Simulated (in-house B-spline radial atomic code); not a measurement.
## Md II (Md+): [Rn] 5f13 7s1

Method: Dirac-Kohn-Sham B97-1, spherical fractional occupations, Fermi nucleus of rms radius 5.89206 fm. Calculated with an all-electron radial atomic-structure program (B-spline basis).

Z_r = [3n² - l(l+1)]/(2<r>); Z_e = n√(-2ε); the last column is Slater's effective charge. Values are occupation-weighted means over j. An effective charge above Z reflects the relativistic contraction of the inner shells.

| shell | electrons | ε (eV) | <r> (bohr) | Z_r | Z_e | Slater |
| --- | --- | --- | --- | --- | --- | --- |
| 1s | 2 | -145950 | 0.01181 | 126.97 | 103.57 | 100.70 |
| 2s | 2 | -28327 | 0.04866 | 123.32 | 91.26 | 96.85 |
| 2p | 6 | -23332 | 0.04647 | 107.59 | 82.82 | 96.85 |
| 3s | 2 | -7379.6 | 0.1274 | 106.01 | 69.87 | 89.75 |
| 3p | 6 | -5993.3 | 0.1326 | 94.28 | 62.96 | 89.75 |
| 3d | 10 | -4691 | 0.1231 | 85.28 | 55.70 | 79.85 |
| 4s | 2 | -1990.7 | 0.2746 | 87.41 | 48.38 | 73.25 |
| 4p | 6 | -1530.6 | 0.2972 | 77.38 | 42.43 | 73.25 |
| 4d | 10 | -1049.1 | 0.3102 | 67.69 | 35.12 | 61.85 |
| 4f | 14 | -605.5 | 0.2999 | 60.02 | 26.68 | 50.45 |
| 5s | 2 | -467.08 | 0.5574 | 67.28 | 29.30 | 43.35 |
| 5p | 6 | -316.17 | 0.6278 | 58.14 | 24.10 | 43.35 |
| 5d | 10 | -152.65 | 0.7321 | 47.13 | 16.75 | 29.85 |
| 6s | 2 | -71.254 | 1.235 | 43.71 | 13.73 | 12.20 |
| 6p | 6 | -35.712 | 1.567 | 33.82 | 9.72 | 12.20 |
| 5f | 13 | -13.673 | 1.086 | 29.00 | 5.01 | 18.80 |
| 7s | 1 | -9.5387 | 3.521 | 20.87 | 5.86 | 3.20 |

The least bound orbital is 7s1/2 at -9.539 eV, and it is also the most diffuse (<r> = 3.521 bohr).

Spin-orbit splittings of the orbital energies (j = l + 1/2 above j = l - 1/2 when positive): 2p 6158 eV, 3p 1456 eV, 3d 277.2 eV, 4p 398 eV, 4d 70.35 eV, 4f 19.62 eV, 5p 104 eV, 5d 15.43 eV, 6p 16.07 eV, 5f 2.2 eV.

For the 1s electron the small component carries 15.9 % of the norm, the zero-frequency Breit interaction raises the level by 713.3 eV, self-energy by 518.8 eV, and vacuum polarisation lowers it by 150.1 eV.

Caution: exact exchange at fractional occupations of open shells leaves self-interaction of up to several eV.

The run behind this took 3.1 s of wall time on one thread (processor not recorded).
